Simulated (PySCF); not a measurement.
Input for PySCF:
```python
from pyscf import gto, scf, dft, solvent

mol = gto.Mole()
mol.atom = '''
    P    -0.95749764   -0.49162795   -0.02783059
    P     0.95749764    0.49162795    0.02783059
    H    -1.49803048    0.29857828    0.98717514
    H    -1.46569209    0.34914249   -1.01862913
    H     1.46569209   -0.34914249    1.01862913
    H     1.49803048   -0.29857828   -0.98717514
'''
mol.basis = 'def2-svp'
mol.verbose = 4
mol.build()

mf = dft.RKS(mol)
mf.xc = 'pbe'
mf = mf.PCM()
mf.with_solvent.method = 'IEF-PCM'
mf.with_solvent.eps = 35.688
mf.kernel()
mf.analyze()
```

Problem. What number of basis functions does PySCF with PBE/def2-SVP, IEF-PCM(acetonitrile) give?

Solution. 56

Problem. What HOMO-LUMO gap does PBE/def2-SVP, IEF-PCM(acetonitrile) give?

Solution. 5.39 eV

Problem. Give the nuclear repulsion energy at the level PBE/def2-SVP, IEF-PCM(acetonitrile).

Solution. 91.2261 Eh

Problem. What dipole moment does PBE/def2-SVP, IEF-PCM(acetonitrile) give?

Solution. 0.00 D

Problem. Predict the HOMO energy from PBE/def2-SVP, IEF-PCM(acetonitrile).

Solution. -5.55 eV

Problem. What total energy does PBE/def2-SVP, IEF-PCM(acetonitrile) give?

Solution. -684.5503 Eh

Problem. Roughly what does it cost on one core?

Solution. about 17 core-seconds (a rough figure).
